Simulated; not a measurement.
Nudged elastic band run: CH$_{6}$AlNO$_{2}$

Input:

```yaml
crystal:
  periodic: [false, false, false]
  atoms:
    - { symbol: C, position_ang: [-0.797459, -0.563813, 1.534579] }
    - { symbol: "N", position_ang: [0.297525, -0.616868, 0.574496] }
    - { symbol: Al, position_ang: [0.480673, 0.33506, -0.917965] }
    - { symbol: O, position_ang: [1.838233, 0.095435, -1.868027] }
    - { symbol: O, position_ang: [-0.715388, 1.437522, -1.31665] }
    - { symbol: H, position_ang: [-0.456011, -0.267024, 2.52257] }
    - { symbol: H, position_ang: [-1.299258, -1.522917, 1.62953] }
    - { symbol: H, position_ang: [-1.534808, 0.159889, 1.21304] }
    - { symbol: H, position_ang: [1.002538, -1.276099, 0.824471] }
    - { symbol: H, position_ang: [2.528244, 0.077061, -2.494651] }
    - { symbol: H, position_ang: [-1.27899, 2.084754, -1.680893] }
basis:
  gaussian: { orbitals: "6-31G" }
hamiltonian:
  xc: hf
neb:
  order_check: false
  images: 7
  f_tol: 0.05
  max_iterations: 38
  final_atoms:
    - { symbol: C, position_ang: [-0.83634157, -0.61145593, 1.49536011] }
    - { symbol: "N", position_ang: [0.225931, -0.7039019, 0.50207606] }
    - { symbol: Al, position_ang: [0.50457305, 0.36433189, -0.89372674] }
    - { symbol: O, position_ang: [1.80458956, 0.05348853, -1.90200665] }
    - { symbol: O, position_ang: [-0.54702853, 1.64316612, -1.14625778] }
    - { symbol: H, position_ang: [-1.47859737, 0.23002982, 1.27054062] }
    - { symbol: H, position_ang: [-0.44230486, -0.46474506, 2.49758394] }
    - { symbol: H, position_ang: [-1.45703056, -1.50343958, 1.50863173] }
    - { symbol: H, position_ang: [0.84443421, -1.46889744, 0.66462471] }
    - { symbol: H, position_ang: [2.47600755, 0.01470853, -2.54773291] }
    - { symbol: H, position_ang: [-1.02893348, 2.38971502, -1.42859308] }
  initial_path:
    images:
      - { positions_ang: [[-0.797459, -0.563813, 1.534579], [0.297525, -0.616868, 0.574496], [0.480673, 0.33506, -0.917965], [1.838233, 0.095435, -1.868027], [-0.715388, 1.437522, -1.31665], [-0.456011, -0.267024, 2.52257], [-1.299258, -1.522917, 1.62953], [-1.534808, 0.159889, 1.21304], [1.002538, -1.276099, 0.824471], [2.528244, 0.077061, -2.494651], [-1.27899, 2.084754, -1.680893]] }
      - { positions_ang: [[-0.81342831, -0.58479139, 1.47973011], [0.27314122, -0.71338363, 0.54245674], [0.52694426, 0.36094878, -0.87550341], [1.92044608, 0.12699345, -1.87869763], [-0.59332927, 1.58076357, -1.16630031], [-0.6620679, -0.10060621, 2.164649], [-1.12272915, -1.31745005, 1.81079376], [-1.58709363, -0.2152312, 1.18845528], [1.01085971, -1.25010703, 0.89400666], [2.31479935, 0.02010404, -2.54625739], [-1.20224336, 2.03575968, -1.5928328]] }
      - { positions_ang: [[-0.82939762, -0.60576978, 1.42488123], [0.24875745, -0.80989926, 0.51041748], [0.57321551, 0.38683756, -0.83304182], [2.00265916, 0.1585519, -1.88936827], [-0.47127053, 1.72400515, -1.01595062], [-0.8681248, 0.06581158, 1.806728], [-0.94620031, -1.11198311, 1.99205752], [-1.63937925, -0.59035141, 1.16387056], [1.01918142, -1.22411506, 0.96354231], [2.1013547, -0.03685292, -2.59786379], [-1.12549672, 1.98676535, -1.50477261]] }
      - { positions_ang: [[-0.84536693, -0.62674817, 1.37003234], [0.22437367, -0.90641489, 0.47837822], [0.61948677, 0.41272634, -0.79058023], [2.08487224, 0.19011035, -1.9000389], [-0.3492118, 1.86724672, -0.86560093], [-1.07418171, 0.23222937, 1.448807], [-0.76967146, -0.90651616, 2.17332128], [-1.69166488, -0.96547161, 1.13928584], [1.02750313, -1.19812309, 1.03307797], [1.88791005, -0.09380989, -2.64947018], [-1.04875009, 1.93777103, -1.41671241]] }
      - { positions_ang: [[-0.86133624, -0.64772657, 1.31518346], [0.19998989, -1.00293053, 0.44633896], [0.66575803, 0.43861512, -0.74811863], [2.16708532, 0.22166881, -1.91070954], [-0.22715306, 2.01048829, -0.71525124], [-1.28023861, 0.39864717, 1.090886], [-0.59314262, -0.70104922, 2.35458504], [-1.7439505, -1.34059182, 1.11470112], [1.03582484, -1.17213111, 1.10261363], [1.6744654, -0.15076685, -2.70107658], [-0.97200345, 1.8887767, -1.32865222]] }
      - { positions_ang: [[-0.85508757, -0.63865891, 1.36022762], [0.20647517, -0.92817337, 0.46027323], [0.62546179, 0.42004432, -0.78452066], [2.07646138, 0.17962374, -1.90853381], [-0.30712193, 1.91865775, -0.82300288], [-1.3298283, 0.35649283, 1.13579966], [-0.55543318, -0.64197318, 2.39033476], [-1.67222052, -1.38130376, 1.21318377], [0.98797718, -1.2463227, 0.9931164], [1.87485094, -0.109398, -2.66274066], [-0.98623596, 2.01401128, -1.35363743]] }
      - { positions_ang: [[-0.8488389, -0.62959125, 1.40527179], [0.21296044, -0.85341621, 0.47420751], [0.58516554, 0.40147351, -0.82092269], [1.98583744, 0.13757867, -1.90635809], [-0.3870908, 1.8268272, -0.93075451], [-1.37941799, 0.31433849, 1.18071331], [-0.51772374, -0.58289714, 2.42608449], [-1.60049053, -1.4220157, 1.31166643], [0.94012952, -1.32051428, 0.88361917], [2.07523648, -0.06802916, -2.62440474], [-1.00046847, 2.13924586, -1.37862265]] }
      - { positions_ang: [[-0.84259024, -0.62052359, 1.45031595], [0.21944572, -0.77865905, 0.48814179], [0.5448693, 0.3829027, -0.85732471], [1.8952135, 0.0955336, -1.90418237], [-0.46705966, 1.73499666, -1.03850614], [-1.42900768, 0.27218415, 1.22562696], [-0.4800143, -0.5238211, 2.46183421], [-1.52876055, -1.46272764, 1.41014908], [0.89228187, -1.39470586, 0.77412194], [2.27562202, -0.02666031, -2.58606882], [-1.01470097, 2.26448044, -1.40360787]] }
      - { positions_ang: [[-0.83634157, -0.61145593, 1.49536011], [0.225931, -0.7039019, 0.50207606], [0.50457305, 0.36433189, -0.89372674], [1.80458956, 0.05348853, -1.90200665], [-0.54702853, 1.64316612, -1.14625778], [-1.47859737, 0.23002982, 1.27054062], [-0.44230486, -0.46474506, 2.49758394], [-1.45703056, -1.50343958, 1.50863173], [0.84443421, -1.46889744, 0.66462471], [2.47600755, 0.01470853, -2.54773291], [-1.02893348, 2.38971502, -1.42859308]] }
```

Launched with:

```bash
$ dft run input.yaml --threads 1 --pin off --max-ram 2048MiB --backend cpu --events-out ev --progress --plain --runs-dir out
```

Output, in part (warnings, iteration lines, the closing report on the highest movable image, with atoms numbered from 0):

```
NEB end point (image 0): max|allowed force component| = 3.915e-3 eV/Å (the criterion of neb.relax_end_points is 1.000e-2)
NEB end point (image 8): max|allowed force component| = 6.707e-3 eV/Å (the criterion of neb.relax_end_points is 1.000e-2)
NEB iter   1: max|band force component| = 2.742e1 eV/Å  barrier→ = 12.0636 eV  barrier← = 12.0636 eV  Δτ_max = 0.2000 Å  (313 SCF iters)
NEB iter   2: max|band force component| = 9.271e0 eV/Å  barrier→ = 3.2283 eV  barrier← = 3.2283 eV  Δτ_max = 0.1973 Å  (256 SCF iters)
NEB iter   3: max|band force component| = 3.741e0 eV/Å  barrier→ = 0.9556 eV  barrier← = 0.9556 eV  Δτ_max = 0.1981 Å  (251 SCF iters)
NEB iter   4: max|band force component| = 1.171e0 eV/Å  barrier→ = 0.3607 eV  barrier← = 0.3607 eV  Δτ_max = 0.1997 Å  (242 SCF iters)
NEB iter   5: max|band force component| = 9.025e-1 eV/Å  barrier→ = 0.1993 eV  barrier← = 0.1993 eV  Δτ_max = 0.1988 Å  (241 SCF iters)
NEB iter   6: max|band force component| = 1.406e0 eV/Å  barrier→ = 0.1673 eV  barrier← = 0.1673 eV  Δτ_max = 0.0998 Å  (239 SCF iters)
NEB iter   7: max|band force component| = 2.650e0 eV/Å  barrier→ = 0.2214 eV  barrier← = 0.2214 eV  Δτ_max = 0.0501 Å  (245 SCF iters)
NEB iter   8: max|band force component| = 3.762e-1 eV/Å  barrier→ = 0.0625 eV  barrier← = 0.0625 eV  CI = image 3  Δτ_max = 0.1004 Å  (251 SCF iters)
NEB iter   9: max|band force component| = 1.310e0 eV/Å  barrier→ = 0.1059 eV  barrier← = 0.1059 eV  CI = image 5  Δτ_max = 0.0502 Å  (249 SCF iters)
NEB iter  10: max|band force component| = 2.863e-1 eV/Å  barrier→ = 0.0558 eV  barrier← = 0.0558 eV  CI = image 4  Δτ_max = 0.0979 Å  (252 SCF iters)
NEB iter  11: max|band force component| = 9.591e-1 eV/Å  barrier→ = 0.1040 eV  barrier← = 0.1040 eV  CI = image 6  Δτ_max = 0.0501 Å  (251 SCF iters)
NEB iter  12: max|band force component| = 6.836e-1 eV/Å  barrier→ = 0.0670 eV  barrier← = 0.0670 eV  CI = image 6  Δτ_max = 0.0808 Å  (251 SCF iters)
NEB iter  13: max|band force component| = 4.144e-1 eV/Å  barrier→ = 0.0505 eV  barrier← = 0.0505 eV  CI = image 4  Δτ_max = 0.1000 Å  (249 SCF iters)
NEB iter  14: max|band force component| = 2.878e-1 eV/Å  barrier→ = 0.0539 eV  barrier← = 0.0539 eV  CI = image 4  Δτ_max = 0.0865 Å  (246 SCF iters)
NEB iter  15: max|band force component| = 1.338e-1 eV/Å  barrier→ = 0.0534 eV  barrier← = 0.0534 eV  CI = image 4  Δτ_max = 0.0322 Å  (250 SCF iters)
NEB iter  16: max|band force component| = 9.624e-2 eV/Å  barrier→ = 0.0521 eV  barrier← = 0.0521 eV  CI = image 4  Δτ_max = 0.0235 Å  (254 SCF iters)
NEB iter  17: max|band force component| = 6.346e-2 eV/Å  barrier→ = 0.0515 eV  barrier← = 0.0515 eV  CI = image 4  Δτ_max = 0.1921 Å  (255 SCF iters)
NEB iter  18: max|band force component| = 1.655e0 eV/Å  barrier→ = 0.2948 eV  barrier← = 0.2948 eV  CI = image 1  Δτ_max = 0.1000 Å  (250 SCF iters)
NEB iter  19: max|band force component| = 1.214e0 eV/Å  barrier→ = 0.1633 eV  barrier← = 0.1633 eV  CI = image 1  Δτ_max = 0.1469 Å  (247 SCF iters)
NEB iter  20: max|band force component| = 7.430e-1 eV/Å  barrier→ = 0.0594 eV  barrier← = 0.0594 eV  CI = image 1  Δτ_max = 0.1986 Å  (247 SCF iters)
NEB iter  21: max|band force component| = 4.506e-1 eV/Å  barrier→ = 0.0474 eV  barrier← = 0.0474 eV  CI = image 4  Δτ_max = 0.2000 Å  (246 SCF iters)
NEB iter  22: max|band force component| = 1.427e0 eV/Å  barrier→ = 0.2357 eV  barrier← = 0.2357 eV  CI = image 2  Δτ_max = 0.0994 Å  (251 SCF iters)
NEB iter  23: max|band force component| = 1.004e0 eV/Å  barrier→ = 0.1237 eV  barrier← = 0.1237 eV  CI = image 2  Δτ_max = 0.1983 Å  (251 SCF iters)
NEB iter  24: max|band force component| = 6.065e-1 eV/Å  barrier→ = 0.0580 eV  barrier← = 0.0580 eV  CI = image 5  Δτ_max = 0.1904 Å  (242 SCF iters)
NEB iter  25: max|band force component| = 1.464e0 eV/Å  barrier→ = 0.1607 eV  barrier← = 0.1607 eV  CI = image 2  Δτ_max = 0.1005 Å  (248 SCF iters)
NEB iter  26: max|band force component| = 8.074e-1 eV/Å  barrier→ = 0.0699 eV  barrier← = 0.0699 eV  CI = image 5  Δτ_max = 0.1994 Å  (251 SCF iters)
NEB iter  27: max|band force component| = 7.416e-1 eV/Å  barrier→ = 0.1100 eV  barrier← = 0.1100 eV  CI = image 3  Δτ_max = 0.1000 Å  (249 SCF iters)
NEB iter  28: max|band force component| = 4.136e-1 eV/Å  barrier→ = 0.0697 eV  barrier← = 0.0697 eV  CI = image 4  Δτ_max = 0.2000 Å  (251 SCF iters)
NEB iter  29: max|band force component| = 7.970e-1 eV/Å  barrier→ = 0.1188 eV  barrier← = 0.1188 eV  CI = image 1  Δτ_max = 0.1000 Å  (244 SCF iters)
NEB iter  30: max|band force component| = 3.621e-1 eV/Å  barrier→ = 0.0488 eV  barrier← = 0.0488 eV  CI = image 4  Δτ_max = 0.1229 Å  (248 SCF iters)
NEB iter  31: max|band force component| = 1.328e-1 eV/Å  barrier→ = 0.0482 eV  barrier← = 0.0482 eV  CI = image 4  Δτ_max = 0.0470 Å  (250 SCF iters)
NEB iter  32: max|band force component| = 7.073e-2 eV/Å  barrier→ = 0.0481 eV  barrier← = 0.0481 eV  CI = image 4  Δτ_max = 0.0395 Å  (253 SCF iters)
NEB iter  33: max|band force component| = 7.024e-2 eV/Å  barrier→ = 0.0481 eV  barrier← = 0.0481 eV  CI = image 4  Δτ_max = 0.0198 Å  (256 SCF iters)
NEB iter  34: max|band force component| = 8.540e-2 eV/Å  barrier→ = 0.0481 eV  barrier← = 0.0481 eV  CI = image 4  Δτ_max = 0.0099 Å  (254 SCF iters)
NEB iter  35: max|band force component| = 6.298e-2 eV/Å  barrier→ = 0.0481 eV  barrier← = 0.0481 eV  CI = image 4  Δτ_max = 0.0099 Å  (258 SCF iters)
NEB iter  36: max|band force component| = 4.724e-2 eV/Å  barrier→ = 0.0481 eV  barrier← = 0.0481 eV  CI = image 4  Δτ_max = 0.0000 Å  (667 SCF iters)
Total energy: -13264.81211486 eV, -487.4728540087 hartree
Atom 0 at    -0.817638    -0.555535     1.521051 Å, force    -0.004796     0.006509     0.003237 eV/Å
Atom 1 at     0.270227    -0.652081     0.551253 Å, force     0.002273    -0.003259    -0.003494 eV/Å
Atom 2 at     0.493943     0.333766    -0.914873 Å, force    -0.002894     0.003208     0.000913 eV/Å
Atom 3 at     1.828960     0.044232    -1.884170 Å, force     0.002242    -0.000930    -0.003051 eV/Å
Atom 4 at    -0.636279     1.514987    -1.273372 Å, force     0.000132    -0.001242     0.000503 eV/Å
Atom 5 at    -0.848547     0.417451     2.000787 Å, force    -0.000114    -0.003809     0.000609 eV/Å
Atom 6 at    -0.696013    -1.297650     2.301088 Å, force    -0.000116    -0.001269    -0.001285 eV/Å
Atom 7 at    -1.785828    -0.724012     1.061196 Å, force     0.000415     0.000664     0.000711 eV/Å
Atom 8 at     0.936995    -1.357112     0.773391 Å, force     0.002639     0.001536     0.000190 eV/Å
Atom 9 at     2.503504     0.018665    -2.527399 Å, force    -0.000509    -0.000590     0.001643 eV/Å
Atom 10 at    -1.184025     2.200288    -1.588452 Å, force     0.000729    -0.000819     0.000026 eV/Å
Dipole moment:     0.025278     0.070058    -0.114350 e Å
```

The forces met the threshold. A vibrational analysis at the climbing image gives one clearly imaginary mode, 148i cm⁻¹: a first-order saddle point. Limits of this set-up: no polarisation functions.

Final band (atoms are numbered from 1 in the order of the input):

```tsv
image	path coordinate (Å)	energy (kJ/mol)	dihedral H7–C1–N2–Al3 (°)
0	0.00	0.0	120
1	0.42	0.7	134
2	0.83	2.2	149
3	1.25	3.8	164
4	1.67	4.6	179
5	2.10	4.0	-165
6	2.53	2.3	-149
7	2.97	0.6	-134
8	3.40	0.0	-119
```

The run took 14 min on 1 thread of AMD EPYC 7R43 64-Core Processor (Zen 3), on a shared host, peak memory 0.13 GiB.
